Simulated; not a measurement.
Spin states of tin monoxide, started from a rough parent molecule geometry. Each multiplicity (1, 3) was relaxed separately, from its own r2SCANh/def2-TZVP with def2 ECPs geometry; that of the singlet:

```xyz
2

Sn     0.9098     0.0045     0.0025
O     -0.9098    -0.0045    -0.0025
```

Charge 0. Energies are electronic, without zero-point terms. Runs at multiplicity 5 are not shown (unconverged, doubtful or too high), so this orders the listed states alone. The multiplicity alone is fixed; the spatial state is the one that the search reached.

Results with frozen-core CCSD(T)/def2-TZVP with def2 ECPs (restricted for the singlet, unrestricted otherwise):

```csv
state,ΔE (kcal/mol),<S²> of the reference,point group,bonding,Hessian
singlet,0.0,0.00,C∞v,same bonds,minimum
triplet,60.4,2.03,C∞v,same bonds,minimum
```

- singlet: Distances (Å): Sn1–O2 1.837.
- triplet: Bonds (Å): Sn1–O2 2.041.

Frozen orbitals beyond the core potentials: 5. Spin–orbit coupling is left out, which matters for heavy atoms.
singlet: The log notes that the restricted HF determinant, a minimum among restricted ones, is lowered by spin polarisation, as is common in HF with low-lying triplets, stretched bonds or diradicals.
singlet: The T1 diagnostic is 0.034, a warning sign for a single-reference method.
